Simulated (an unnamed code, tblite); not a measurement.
Cost and result up the ladder for CrCl hexadecafluorophthalocyanine (CrC32N8ClF16) (58 atoms). The state is a quartet with charge 0. Geometry: PBE-D4/def2-SVP.

Cartesian coordinates in Å:
```
F -4.3000 -4.6602 -4.6486
C -3.9402 -3.6329 -3.8803
C -4.8661 -2.5863 -3.6623
F -6.0679 -2.6615 -4.2323
C -4.5332 -1.4801 -2.8585
F -5.4325 -0.5178 -2.6767
C -3.2562 -1.4454 -2.2843
C -2.3267 -2.4962 -2.5032
C -2.6586 -3.5993 -3.2999
F -1.8180 -4.6038 -3.5279
C -1.1200 -2.1441 -1.7660
N -0.0346 -2.9019 -1.7420
C 1.0585 -2.5927 -1.0621
N 1.2806 -1.4692 -0.2842
C 2.5579 -1.5385 0.2453
N 3.1531 -0.6607 1.0378
C 2.5766 0.4547 1.4575
N 1.3029 0.9103 1.1630
C 1.1026 2.1207 1.8046
N 0.0194 2.8813 1.7758
C -1.0760 2.5689 1.1011
N -1.2981 1.4456 0.3230
C -2.5754 1.5150 -0.2064
N -3.1683 0.6404 -1.0041
C -2.5939 -0.4780 -1.4189
N -1.3204 -0.9339 -1.1242
C -3.2174 2.7369 0.2607
C -4.4893 3.2797 0.0388
F -5.4032 2.6881 -0.7244
C -4.8006 4.5061 0.6550
F -5.9968 5.0629 0.4705
C -3.8587 5.1682 1.4764
F -4.1981 6.3272 2.0389
C -2.5822 4.6201 1.7020
F -1.7262 5.2728 2.4825
C -2.2717 3.4016 1.0853
C 2.3004 2.4608 2.5617
C 2.6216 3.5493 3.3825
F 1.7793 4.5515 3.6144
C 3.8953 3.5723 3.9805
F 4.2471 4.5889 4.7665
C 4.8212 2.5257 3.7624
F 6.0152 2.5905 4.3498
C 4.4963 1.4303 2.9407
F 5.3940 0.4659 2.7627
C 3.2299 1.4101 2.3427
C 3.1908 -2.7727 -0.2012
C 4.4520 -3.3300 0.0449
F 5.3643 -2.7406 0.8118
C 4.7552 -4.5674 -0.5531
F 5.9435 -5.1348 -0.3508
C 3.8133 -5.2297 -1.3743
F 4.1449 -6.3994 -1.9189
C 2.5449 -4.6708 -1.6181
F 1.6872 -5.3257 -2.3947
C 2.2452 -3.4376 -1.0257
Cr 0.0776 0.1048 -0.1737
Cl 0.8596 1.1606 -1.9224
```

The unnamed code on 4 threads of AMD EPYC 7R13 on a shared host and a share (37 GiB) of an NVIDIA H100 80GB HBM3; xTB runs through tblite. Times are rough, summed over both states, and most runs start from the orbitals of an earlier one. PBE0-D4/def2-SVP serves as the yardstick here, not as an exact answer. The other state is a quintet, and no other spin of it was run.

The xTB rows come from tblite. Single mean-field runs in def2-SVP are fitted with def2-universal-jkfit.

Raw xTB energies of ions are shifted by several eV, and xTB has no spin-polarisation term.

| level | functions | wall time | vertical IE (eV) | difference from PBE0-D4/def2-SVP (eV) |
| --- | --- | --- | --- | --- |
| GFN1-xTB | 242 | – | 13.36 | 6.15 |
| GFN2-xTB | 242 | – | 13.03 | 5.82 |
| PBE-D4/def2-SVP | 833 | 21 s | 6.89 | -0.32 |
| r2SCAN-D4/def2-SVP (with forces) | 833 | 31 s | 7.08 | -0.13 |
| PBE0-D4/def2-SVP (with forces) | 833 | 44 s | 7.21 | 0.00 |
